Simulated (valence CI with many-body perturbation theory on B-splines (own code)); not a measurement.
Results of a calculation; reference values are marked as such.
Energy levels of Bh⁵⁷⁺

Level of theory: valence CI with perturbative core correlation (CI+MBPT): four valence electrons over a frozen Dirac-Fock core [Kr] 4d10, radial functions for each j: 7 s, 7 p, 7 d, 7 f, 4 g, 2 h, with the one-electron correlation potential Σ1, the two-electron term Σ2, the three-electron term Σ3, Breit, model QED; selected CI, second order for the rest, scaled by the run's own slope (own B-spline code, finite nucleus).

The last digits are not significant, and no measured levels were compared; by estimate large intervals hold to a few tenths of a per cent, small ones and those within an open d or f shell to about a per cent. The list stops below the first excitations out of the core. The start configuration was taken from a lighter ion of the sequence.

Levels 91 to 107 of 107, with energies above the lowest level, (4f5/2^4) J=4. "Leading %" is the weight of the configuration and term that name the level; weights of strongly mixed levels are sums over their largest components and can fall short. In the jj column 3d3/2^4 stands for four electrons in 3d with j = 3/2.

```tsv
No.	Configuration	Term	J	E (cm⁻¹)	Leading %	Second component	Leading jj	g
91	4f4	1F	3	1004500	51	22 % 4f4 3D	4f5/2 4f7/2^3 (96 %)	1.042
92	4f4	3G	5	1005900	44	27 % 4f4 3H	4f5/2 4f7/2^3 (95 %)	1.069
93	4f4	1G	4	1073800	59	24 % 4f4 3F	4f5/2 4f7/2^3 (81 %)	1.057
94	4f4	3F	3	1084200	67	17 % 4f4 3D	4f5/2 4f7/2^3 (99 %)	1.078
95	4f4	1I	6	1088300	62	22 % 4f4 3H	4f5/2 4f7/2^3 (97 %)	1.024
96	4f4	3K	8	1092600	48	23 % 4f4 5I	4f7/2^4 (98 %)	1.105
97	4f4	3H	5	1102000	45	43 % 4f4 1H	4f5/2 4f7/2^3 (88 %)	1.025
98	4f4	3P	1	1118700	83	15 % 4f4 3D	4f5/2 4f7/2^3 (98 %)	1.345
99	4f4	1D	2	1132200	54	23 % 4f4 3P	4f5/2 4f7/2^3 (47 %)	1.109
100	4f4	1S	0	1142000	78	18 % 4f4 3P	4f5/2 4f7/2^3 (51 %)	
101	4f4	3G	5	1164500	32	28 % 4f4 3H	4f7/2^4 (85 %)	1.088
102	4f4	1D	2	1168900	36	23 % 4f4 3P	4f7/2^4 (73 %)	1.112
103	4f4	3H	6	1229600	50	18 % 4f4 1I	4f7/2^4 (94 %)	1.110
104	4f4	3F	4	1238500	42	24 % 4f4 1G	4f7/2^4 (95 %)	1.130
105	4f4	1G	4	1252900	30	26 % 4f4 3G	4f7/2^4 (86 %)	1.058
106	4f4	1D	2	1324000	39	23 % 4f4 3D	4f7/2^4 (84 %)	1.069
107	4f4	3P	0	1454400	49	48 % 4f4 1S	4f7/2^4 (85 %)
```

Where two levels of one J and parity lie close, their mixing, g and order are uncertain.

Time and hardware: the run behind this took 2.2 min of wall time on one thread of Intel Xeon at 2.3 GHz. The host was shared, so the time is rough.
